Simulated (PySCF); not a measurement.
Isomers C₇H₁₄P₂:

A. SMILES CP1CCP(C=C)CC1
B. `C1CPCCP1C1CC1`
C. `CCC(/P=P\C=C)(C)C`

Spectrum 1. ¹H NMR (400 MHz, computed): δ 7.92 (m, 1H), 6.21 (m, 1H), 5.75 (m, 1H), 1.67 (m, 2H), 1.50 (m, 6H), 1.23 (t, 3H). ¹³C{¹H} NMR (computed): δ 153.8 (CH), 132.0 (CH2), 59.4 (C), 42.3 (CH2), 28.8 (CH3), 13.7 (CH3).

Spectrum 2. ¹H NMR (400 MHz, computed): δ 3.54 (m, 1H), 2.01 (m, 4H), 1.90 (m, 4H), 0.67 (m, 2H), 0.35 (m, 1H), 0.30 (m, 2H). ¹³C{¹H} NMR (computed): δ 31.2 (CH2), 21.4 (CH2), 14.9 (CH), 4.9 (CH2).

Spectrum 3. ¹H NMR (400 MHz, computed): δ 6.59 (m, 1H), 5.91 (m, 1H), 5.47 (m, 1H), 1.95 (m, 4H), 1.73 (m, 4H), 1.04 (m, 3H). ¹³C{¹H} NMR (computed): δ 152.6 (CH), 125.6 (CH2), 31.9 (CH2), 29.1 (CH2), 17.4 (CH3).

All values are calculated (PySCF 2.14): structure optimised with GFN2-xTB, shieldings: GIAO PBE0/pcSseg-1. In vacuum, non-relativistic, a single conformation, averaged over atoms made equivalent by symmetry, fast rotation or ring inversion.

Chemical shifts δ = σref − σ; ¹H and ¹³C against TMS, all at this level. Splittings of carbon signals by F and P are missing where no couplings were computed. Where no couplings were computed, multiplicities follow the n + 1 count of equivalent neighbours, and m marks all less simple cases (inequivalent or close neighbours, rings, F or P nearby). Shifts are as computed. Against solution values, carbons near 30 ppm lie about +3 ppm off and those near 130 ppm about +5 ppm. Of 1211 compounds with measured shifts, 218 miss one by over three times the rms of a fit or turn the order of signals round; such compounds aren't used in these exercises.

Problem. Which spectrum belongs to which compound?

Solution. 1–C, 2–B, 3–A.

- Spectrum 1 (C): 6 ¹³C signals; δC 153.8 is an alkene CH; δC 132.0 is a terminal =CH2 carbon.
- Spectrum 2 (B): 4 ¹³C signals; δC 14.9 is a three-membered-ring carbon; δC 4.9 is a three-membered-ring carbon.
- Spectrum 3 (A): 5 ¹³C signals; δC 152.6 is an alkene CH; δC 125.6 is a terminal =CH2 carbon.

Cost: 3 timed runs behind this (PBE0/pcSseg-1 NMR shielding; inputs of 23 atoms) took 54 s to 2.6 min of wall time each, on one thread of Arm Neoverse V2 (where recorded). Some hosts were shared with other jobs.
